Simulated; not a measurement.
Values are calculated unless marked as measured or tabulated.
Species: Mt. Configuration: [Rn] 5f14 6d7.5 7s1.5 (fractional occupations, a model configuration). Level of theory: Dirac Kohn-Sham, PBEsol, spin-unpolarised, spherical densities, point nucleus; open shells are shared between the two j in proportion to 2j + 1 (a radial shooting solver on a logarithmic mesh with Libxc functionals).

X-ray form factor f0, the Fourier transform of the density (f0(0) = 109):

sin(theta)/lambda (1/angstrom),f0 (electrons)
0.05,107.551
0.1,103.760
0.15,98.758
0.2,93.446
0.25,88.272
0.3,83.390
0.4,74.589
0.5,67.017
0.6,60.572
0.8,50.513
1,43.265
1.25,36.704
1.5,31.697
2,23.872

Time and hardware: the run behind this needed 0.26 s on one thread (processor not recorded).
